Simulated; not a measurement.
Values are calculated unless marked as measured or tabulated.
Q: Cf3+, 95 electrons, occupied as [Rn] 5f9 (the NIST ground configuration). Code: a radial shooting solver on a logarithmic mesh with Libxc functionals. Model: Dirac Kohn-Sham, BLYP, spin-unpolarised, spherical densities, finite nucleus; open shells are shared between the two j in proportion to 2j + 1; Fermi nuclear charge, rms radius 5.84 fm (estimated from 0.836 A^(1/3) + 0.57 fm).

Spin-orbit splittings of the eigenvalues, e(l+1/2) - e(l-1/2), with zeta = 2 splitting/(2l+1) and mean radii in bohr:

| shell | occ. | splitting (eV) | zeta (eV) | <r> j=l-1/2 | <r> j=l+1/2 |
|---|---|---|---|---|---|
| 2p | 6 | 5267 | 3511 | 0.04100 | 0.05208 |
| 3p | 6 | 1234 | 822.4 | 0.1249 | 0.1448 |
| 3d | 10 | 240.7 | 96.27 | 0.1244 | 0.1301 |
| 4p | 6 | 331.8 | 221.2 | 0.2858 | 0.3240 |
| 4d | 10 | 59.55 | 23.82 | 0.3182 | 0.3293 |
| 4f | 14 | 16.32 | 4.663 | 0.3132 | 0.3185 |
| 5p | 6 | 84.50 | 56.33 | 0.6085 | 0.6890 |
| 5d | 10 | 12.59 | 5.037 | 0.7566 | 0.7842 |
| 5f | 9 | ? | ? | 1.113 | 1.145 |
| 6p | 6 | 13.85 | 9.232 | 1.429 | 1.670 |

Estimate the 5f splitting.

A: 1.739 eV (zeta = 0.4969 eV).

The run behind this took 0.19 s of wall time on one thread (processor not recorded).
